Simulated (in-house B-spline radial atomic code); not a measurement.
Whole-atom quantities along the 63-electron series, configuration [Kr] 4d10 4f14 5s2 5p1. Computed with a B-spline radial code for spherical atoms: non-relativistic Hartree-Fock, average of the configuration, point nuclei.

This level leaves out relativity, spin-orbit splitting included, which matters for heavy ions.

| ion | Z | E/Z² (Eh) | Σ<r²> (bohr²) | n(0)/Z³ (bohr⁻³) | Lamb diamagnetic shielding (ppm) | repulsion over attraction |
| --- | --- | --- | --- | --- | --- | --- |
| Th27+ | 90 | -2.9703 | 7.0587 | 0.72145 | 10930.5 | 0.13176 |
| Pa28+ | 91 | -2.9802 | 6.7968 | 0.72175 | 11075.1 | 0.13068 |
| U29+ | 92 | ? | ? | ? | ? | ? |
| Np30+ | 93 | ? | ? | ? | ? | ? |
| Pu31+ | 94 | -3.009 | 6.0974 | 0.72262 | 11508.9 | 0.12752 |
| Am32+ | 95 | ? | ? | ? | ? | ? |
| Cm33+ | 96 | -3.0274 | 5.6922 | 0.72317 | 11797.9 | 0.12547 |
| Bk34+ | 97 | -3.0364 | 5.5053 | 0.72344 | 11942.4 | 0.12446 |
| Cf35+ | 98 | -3.0452 | 5.3279 | 0.72371 | 12086.9 | 0.12347 |
| Es36+ | 99 | -3.0539 | 5.1592 | 0.72397 | 12231.4 | 0.12249 |
| Fm37+ | 100 | -3.0624 | 4.9988 | 0.72423 | 12375.9 | 0.12152 |

(1) Fill in the row of U29+.

(2) Fill in the row of Np30+.

(3) Fill in the row of Am32+.

(4) With what power of Z does the column «Σ<r²> (bohr²)» change over this range?

Answers

(1) E/Z² (Eh): -2.99; Σ<r²> (bohr²): 6.5501; n(0)/Z³ (bohr⁻³): 0.72204; Lamb diamagnetic shielding (ppm): 11219.7; repulsion over attraction: 0.12962.

(2) E/Z² (Eh): -2.9996; Σ<r²> (bohr²): 6.3173; n(0)/Z³ (bohr⁻³): 0.72233; Lamb diamagnetic shielding (ppm): 11364.3; repulsion over attraction: 0.12856.

(3) E/Z² (Eh): -3.0183; Σ<r²> (bohr²): 5.8893; n(0)/Z³ (bohr⁻³): 0.72289; Lamb diamagnetic shielding (ppm): 11653.4; repulsion over attraction: 0.12649.

(4) A fit of the logarithm of its size against log Z from Z = 90 to 100 has slope -3.27. Unscreened non-relativistic hydrogenic orbitals would give -2.

Timing: 11 timed runs behind this took 0.06 to 0.11 s of wall time each (median 0.1 s), on one thread (processor not recorded).
